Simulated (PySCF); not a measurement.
**Diatomics of Te with the halogens**

r²SCAN with double-zeta basis sets in PySCF, for the lowest determinant that a PBE0 search found; no spin–orbit coupling. De refers to high-spin ground-configuration atoms. A positive dipole means M(−)Te(+).

```tsv
M	basis	state (unpaired electrons)	Re (Å)	ωe (cm⁻¹)	De (eV)	μ (D)
F	def2-SVP	doublet (π ↑)	1.947	622	3.32	2.22
Cl	def2-SVP	doublet (π ↑)	2.364	379	2.67	1.64
I	cc-pVDZ-PP	doublet (π ↑)	2.686	214	2.12	0.41
At	def2-SVP	doublet (π ↑)	2.775	185	1.98	-0.24
```

Problem. By what factor does the bond length vary along the series?

Solution. At r²SCAN it runs from 1.947 Å (TeF) to 2.775 Å (TeAt), a factor of 1.43.

The rows differ in basis set, which adds steps of its own.

Down a group the atoms grow and get heavier, so bonds lengthen and wavenumbers fall; this series shows no clear exception.

Spin–orbit coupling is left out, which matters for elements this heavy, above all for dissociation energies. States were picked by a PBE0 search and need not be the measured ground states.
